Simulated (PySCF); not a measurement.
Screening by computed properties: pick the candidate that meets the target.

All species are isolated and taken at one optimised geometry, non-relativistic unless stated; the electronic structure was computed with PySCF and density fitting.

Dipoles, sizes and rotational constants follow the conformer. The torsions of the flexible species, by atom-mapped SMILES:
- `[CH2:1]=[CH:2][C@@H:3]([C:4]#[N:5])[Si@H:6]([CH3:7])[PH2:8]`: C1–C2–C3–C4 145°, C2–C3–Si6–C7 180°, H–P8–Si6–C3 -176°, H–P8–Si6–C3 -83°
- `[CH2:1]=[CH:2][C@@H:3]([C:4]#[N:5])[Si@@H:6]([CH3:7])[PH2:8]`: C1–C2–C3–C4 147°, C2–C3–Si6–C7 -62°, H–P8–Si6–C3 77°, H–P8–Si6–C3 170°
- `[OH:1][SiH:2]([OH:3])[SiH:4]1[CH2:5][CH2:6]1`: O1–Si2–Si4–C5 -156°, H–O1–Si2–O3 178°, H–O3–Si2–O1 40°
- `[CH2:1]=[CH:2][PH:3][C:4]([CH3:5])=[O:6]`: C1–C2–P3–C4 -110°, C2–P3–C4–C5 -55°
- `[CH3:1][C@@:2]1([C:3]#[N:4])[CH2:5][C@H:6]1[SiH2:7][PH2:8]`: C5–C6–Si7–P8 128°, H–P8–Si7–C6 154°, H–P8–Si7–C6 61°

(1) Wanted: lowest singlet excitation above 6 eV (TDDFT wB97X-D/def2-SVPD) and electronic spatial extent ⟨r²⟩ about the centre of nuclear charge above 1560 bohr² (wB97X-D/def2-SVPD), at GFN2-xTB geometries. Which candidate meets both?
A. `C=CPC(C)=O`
B. `C=C[C@@H](C#N)[Si@@H](C)P`
C. `C=C[C@@H](C#N)[Si@H](C)P`
D. `O[SiH](O)[SiH]1CC1`

(2) Wanted: static isotropic polarisability below 80 au (wB97X-D/def2-SVPD) and dipole moment below 3.3 D (wB97X-D/def2-SVPD), at GFN2-xTB geometries. Which candidate meets both?
A. `C=CPC(C)=O`
B. `C[C@@]1(C#N)C[C@H]1[SiH2]P`
C. `O[SiH](O)[SiH]1CC1`
D. `C=C[C@@H](C#N)[Si@H](C)P`

(3) Wanted: HOMO–LUMO gap above 10.6 eV (wB97X-D/def2-SVPD) and smallest rotational constant below 0.76 GHz (GFN2-xTB), at GFN2-xTB geometries. Which candidate meets both?
A. `C=CPC(C)=O`
B. `C=C[C@@H](C#N)[Si@H](C)P`
C. `O[SiH](O)[SiH]1CC1`
D. `C=C[C@@H](C#N)[Si@@H](C)P`

Results:

(1) C. Computed values:
```
                  species  lowest singlet excitation  electronic spatial extent ⟨r²⟩ about the centre of nuclear charge
               C=CPC(C)=O                    3.96 eV                                                          794 bohr²
       O[SiH](O)[SiH]1CC1                    5.57 eV                                                         1080 bohr²
C=C[C@@H](C#N)[Si@@H](C)P                    6.24 eV                                                         1531 bohr²
 C=C[C@@H](C#N)[Si@H](C)P                    6.64 eV                                                         1580 bohr²
```

(2) A. Computed values:
| species | static isotropic polarisability | dipole moment |
| --- | --- | --- |
| C=CPC(C)=O | 78.5 au | 2.96 D |
| O[SiH](O)[SiH]1CC1 | 85.0 au | 1.58 D |
| C[C@@]1(C#N)C[C@H]1[SiH2]P | 111.9 au | 4.10 D |
| C=C[C@@H](C#N)[Si@H](C)P | 115.3 au | 3.72 D |

(3) B. Computed values:
| species | HOMO–LUMO gap | smallest rotational constant |
| --- | --- | --- |
| C=CPC(C)=O | 9.32 eV | 1.668 GHz |
| O[SiH](O)[SiH]1CC1 | 9.88 eV | 1.135 GHz |
| C=C[C@@H](C#N)[Si@@H](C)P | 10.47 eV | 0.792 GHz |
| C=C[C@@H](C#N)[Si@H](C)P | 10.81 eV | 0.722 GHz |

Timing: 5 timed runs behind this (TDDFT wB97X-D/def2-SVPD; inputs of 13 to 18 atoms) needed 26 s to 3.2 min of wall time each (median 92 s), on one thread of various Arm Neoverse and Intel Xeon processors (where recorded). Some hosts were shared with other jobs.
